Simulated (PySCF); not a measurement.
Below is a simulated gas-phase C 1s photoelectron spectrum of Al(THF)F3 (`[F][Al]([F])([F])<-[O]1CCCC1`).

Every computed line was given a Gaussian of 0.5 eV full width at half maximum and an area set by the number of equivalent atoms; the highest printed point is 100. Method used: delta-SCF UKS SCAN, pcX-2 on the ionised atom, pcseg-1 elsewhere, spin-free X2C in PySCF 2.14.0.

binding energy (eV), intensity and a bar:
```
    291.0          0 
    291.1          2 #
    291.2          6 ##
    291.3         17 #####
    291.4         37 ###########
    291.5         64 ###################
    291.6         90 ###########################
    291.7        100 ##############################
    291.8         89 ###########################
    291.9         64 ###################
    292.0         37 ###########
    292.1         17 #####
    292.2          6 ##
    292.3          2 #
    292.4          0 
    292.5          0 
    292.6          0 
    292.7          1 
    292.8          3 #
    292.9          8 ##
    293.0         21 ######
    293.1         44 #############
    293.2         72 #####################
    293.3         94 ############################
    293.4         99 ##############################
    293.5         84 #########################
    293.6         57 #################
    293.7         31 #########
    293.8         13 ####
    293.9          5 #
    294.0          1 
    294.1          0
```

Question: How many maxima does the curve show, and how many computed lines lie under it?

Answer: The curve has 2 maxima (at 291.7 and 293.4 eV). Under it lie 2 lines from 2 inequivalent carbon sites.

Question: Decompose the envelope and assign each component. Bonds: Al1–O2, Al1–F15, Al1–F16, Al1–F17, O2–C3, O2–C6, C3–C4, C4–C5, C5–C6. Hydrogens: H7, H8 on C3; H9, H10 on C4; H11, H12 on C5; H13, H14 on C6.

Answer: 
| position (eV) | relative area | line | atoms | environment |
| --- | --- | --- | --- | --- |
| 291.70 | 2 | C 1s | C4/C5 | carbon bonded to 2 C and 2 H |
| 293.37 | 2 | C 1s | C3/C6 | carbon bonded to C, O and 2 H |

Question: What are the centre and the root-mean-square width of the whole band?

Answer: The area-weighted mean of the lines is 292.54 eV. Their own spread about it is 0.84 eV (rms) and each Gaussian has σ = 0.5/2.355 = 0.21 eV; the variances add, which gives 0.86 eV.

Question: Above which line width would these two lines show one maximum?

Answer: Two equal Gaussians merge once their distance is under 2σ = FWHM/1.177. With 1.67 eV between them that is a full width over 1.97 eV.

Lowest listed C 1s: C4/C5, bonded to 2 C and 2 H. Highest, 1.67 eV above it: C3/C6, bonded to O, C and 2 H.

The curve has no shake-up lines and no vibrational structure. Topologically equivalent atoms share the value of their first member; where this conformer doesn't relate them by symmetry, their own values could differ. The structure is a single PBE0-D3(BJ)/def2-SVP conformer in the gas phase; no vibrational or solvent corrections.

Cost: the PySCF run behind this (17 atoms in its input) needed 2.1 min on one thread of Intel Xeon at 2.7 GHz, with a peak memory of 0.89 GiB. The host was shared with other jobs, which can slow a run.
